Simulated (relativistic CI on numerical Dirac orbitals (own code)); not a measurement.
Radial Dirac CI calculation of Cs48+.

Command:

```sh
python run_levels.py task.json out
```

Input:

```
atom Cs  Z=55  charge=48  electrons=7
nucleus A=133  rms_radius_fm=4.8041
hamiltonian dirac-coulomb  breit=on  qed=on  c_scale=1
orbitals kli  potential=per-configuration
slater_scale 1
correlation none
mixing on
grid step=0.0125 r_max=2.7
scf mixing=0.4 start=green max_iterations=150 tolerance=0.0001 node_fill=0.05
configurations
  [He] 2s2 2p3
  [He] 2s 2p4
  [He] 2p5
  [He] 2p4 3s
  [He] 2p4 3p
end
```

Output:

```
SCF 1: [He] 2s2 2p3
 iter      energy (Ha)   residual   last orbital (Ha)
    1     -4863.236601   2.58e+00   -369.32787
    2     -4866.980643   1.54e+00   -349.32063
    3     -4869.033561   2.43e-02   -320.94877
    4     -4869.034177   2.81e-03   -321.11469
    5     -4869.034188   2.92e-05   -321.06278
SCF 2: [He] 2s 2p4
 iter      energy (Ha)   residual   last orbital (Ha)
    1     -4844.530282   2.65e+00   -369.32787
    2     -4848.640913   1.58e+00   -348.76930
    3     -4850.887450   2.43e-02   -319.73626
    4     -4850.888254   4.11e-03   -319.89473
    5     -4850.888292   2.82e-05   -319.82564
SCF 3: [He] 2p5
 iter      energy (Ha)   residual   last orbital (Ha)
    1     -4824.148109   2.72e+00   -369.32787
    2     -4828.694383   1.62e+00   -348.22062
    3     -4831.164058   2.78e-02   -318.48695
    4     -4831.165659   5.72e-03   -318.68801
    5     -4831.165682   4.67e-05   -318.60005
SCF 4: [He] 2p4 3s
 iter      energy (Ha)   residual   last orbital (Ha)
    1     -4647.894098   2.63e+00   -163.09187
    2     -4651.510470   1.56e+00   -155.77120
    3     -4653.440355   2.19e-02   -145.62577
    4     -4653.442644   4.26e-03   -145.54739
    5     -4653.442458   3.89e-05   -145.52412
SCF 5: [He] 2p4 3p
 iter      energy (Ha)   residual   last orbital (Ha)
    1     -4642.493025   2.61e+00   -158.00800
    2     -4646.259315   1.55e+00   -150.07457
    3     -4648.299098   2.19e-02   -139.15594
    4     -4648.300400   4.34e-03   -139.08926
    5     -4648.300348   2.73e-05   -139.06393
orbital energies (Ha): 1s -1471.7197  2s -343.2572  2p1/2 -335.3598  2p3/2 -321.0628
configuration averages (Ha): Dirac-Coulomb, Breit, QED
  2s2 2p3                      -4869.034188    3.751660    3.935336
  2s 2p4                       -4850.888292    3.824022    3.709771
  2p5                          -4831.165682    3.935247    3.484924
  2p4 3s                       -4653.442458    3.625785    3.532099
  2p4 3p                       -4648.300348    3.642119    3.469738
levels: no., configuration, term, J, E (cm-1), weight
   1 2s2 2p3                2P*  3/2              0.0  0.47
   2 2s2 2p3                4S*  3/2        2831686.0  0.55
   3 2s2 2p3                2D*  5/2        2997262.9  1.00
   4 2s2 2p3                2P*  1/2        3253463.7  1.00
   5 2s 2p4                 4P   5/2        4635380.7  0.75
   6 2s 2p4                 2S   1/2        5209361.0  0.61
   7 2s 2p4                 2P   3/2        5227005.2  0.44
   8 2s2 2p3                2P*  3/2        6095533.3  0.52
   9 2s 2p4                 4P   3/2        7632307.4  0.80
  10 2s 2p4                 2D   5/2        7904438.6  0.75
  11 2s 2p4                 2P   1/2        8214640.5  0.61
  12 2s 2p4                 2P   3/2        8307171.7  0.50
  13 2p5                    2P*  3/2       10312643.5  0.99
  14 2s 2p4                 2S   1/2       11183666.4  0.37
lowest total energy -4875.116270 Ha
end: converged
```

Against the reference input this run has: SCF tolerance 0.0001. The reference run ends at -4875.116277 Ha with Breit and QED terms.
